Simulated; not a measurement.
A set of 12 reactions (group exchange), with CCSD(T)/CBS values in kJ/mol:

```
                                                                       reaction     ΔE
                                `C#CN[SiH3]` + `BSC=O` → `O=CSB[SiH3]` + `C#CN`   67.9
`N[Si@H](F)N[Si@H](N)F` + `[CH3][AlH2]` → `N[SiH](F)[CH2][AlH2]` + `N[SiH](N)F`   35.5
                        `C=C=C=[N][AlH2]` + `CBC` → `C[B](C)[AlH2]` + `C=C=C=N`  154.6
                      `[AlH2][CH](S)[GeH3]` + CH₄ → `C[CH]([AlH2])[GeH3]` + H₂S   12.6
                                  `F[SiH2]B[SiH3]` + `BC` → `BCB[SiH2]F` + SiH₄  -33.4
                                       `FCC(Br)I` + SiH₄ → `FCC([SiH3])Br` + HI  -45.4
   `[AlH2][CH](S)[GeH3]` + `[CH3][GeH3]` → `[AlH2][CH2][GeH3]` + `S[CH2][GeH3]`    3.4
                                  `C=C(Cl)[SeH]` + `CSC` → `CSC[SeH]` + `C=CCl`   -4.1
                                    `BCC(=N)N` + `C#CSC` → `BSC#C` + `CCC(=N)N`  -59.7
               `[F][In]([F])[SeH]` + `F[SiH3]` → `F[SiH2][SeH]` + `[F][InH][F]`   33.8
              `FB[Si](Cl)(Cl)Cl` + `C[SiH2]N` → `C[SiH](N)BF` + `Cl[SiH](Cl)Cl`    8.0
                                                `C#CBBC` + CH₄ → `CBBC` + `C#C`   60.5
```

Isolated molecules relaxed with PBE0-D4/def2-TZVP; ΔE leaves out vibrations. CCSD(T)/CBS is the MP2 limit (def2-TZVPP, def2-QZVPP) plus CCSD(T) − MP2 in def2-TZVPP, frozen cores. This one scheme is used for every species. DFT in def2-TZVPP. B3LYP here is the variant with VWN-RPA as its local correlation; programs differ in this. def2 core potentials past Kr. For Br, Ge, I, In, Se outer-core shells are correlated without core-valence functions, which leaves a few kJ/mol of doubt a bond. Scalar relativity is left out up to krypton. One conformer a species, not always the lowest. Close contacts that the SMILES don't draw, and that count in the energies: Al···F 2.03 Å in `N[SiH](F)[CH2][AlH2]`.

(1) Give the mean, mean absolute and largest difference (level minus CCSD(T)/CBS, kJ/mol) for: r2SCAN-D4, B3LYP-D4, ωB97X-V, ωB97M-V, B2PLYP, PBE, PBE0, B3LYP, SCS-MP2/def2-TZVPP, CCSD(T)/def2-TZVPP, MP2/def2-QZVPP, HF/CBS(def2), MP2/CBS(def2), CCSD/CBS(def2). (An estimate is asked.)

The largest T1 diagnostic in the set is 0.018, for `BSC=O` (customary mark 0.02).

CCSD(T)/CBS is a level of theory with its own doubt, and the functionals carry their triple-zeta basis error, so these figures describe this set and don't rank the functionals.

Answers

(1) The calculation gave: 
```tsv
level	mean	mean absolute	largest
r2SCAN-D4	-0.7	4.8	-12.0
B3LYP-D4	3.5	4.0	14.3
ωB97X-V	-0.9	2.3	-6.1
ωB97M-V	-1.2	2.5	-7.5
B2PLYP	2.9	3.7	12.9
PBE	-3.5	6.6	-17.7
PBE0	-3.0	4.8	-11.6
B3LYP	3.1	4.3	17.0
SCS-MP2/def2-TZVPP	2.8	4.2	13.6
CCSD(T)/def2-TZVPP	-0.6	1.4	-3.7
MP2/def2-QZVPP	1.7	5.8	-17.2
HF/CBS(def2)	9.3	13.5	63.1
MP2/CBS(def2)	1.9	5.9	16.4
CCSD/CBS(def2)	0.9	2.5	12.3
```

Wall-clock times of runs on species here (2 to 14 atoms): PBE0-D4/def2-TZVPP single point (45 runs), 0.25 to 9 s each on 2 to 4 threads, plus one NVIDIA H100 GPU for one of the runs; r2SCAN-D4/def2-TZVPP single point (45 runs), 0.45 to 11 s each on 2 to 4 threads, plus one NVIDIA H100 GPU for one of the runs; B97M-V/def2-TZVPP single point (35 runs), 0.55 to 19 s each on 2 to 4 threads; CCSD(T)/def2-QZVPP single point (12 runs), 2.6 s to 6.2 min each on 2 to 4 threads, plus one NVIDIA H100 GPU for 3 of the runs; PBE0-D4/def2-TZVP relaxation (45 runs), 0.6 s to 2 min each on 2 to 4 threads, plus one NVIDIA H100 GPU for 3 of the runs; PBE0-D4/def2-TZVP vibrational analysis (35 runs), 1.7 s to 7.4 min each on 2 to 4 threads, plus one NVIDIA H100 GPU for one of the runs. They ran on various AMD EPYC, Arm Neoverse and Intel Xeon processors (where recorded). Some hosts and some GPUs were shared with other jobs. The program was a development build.
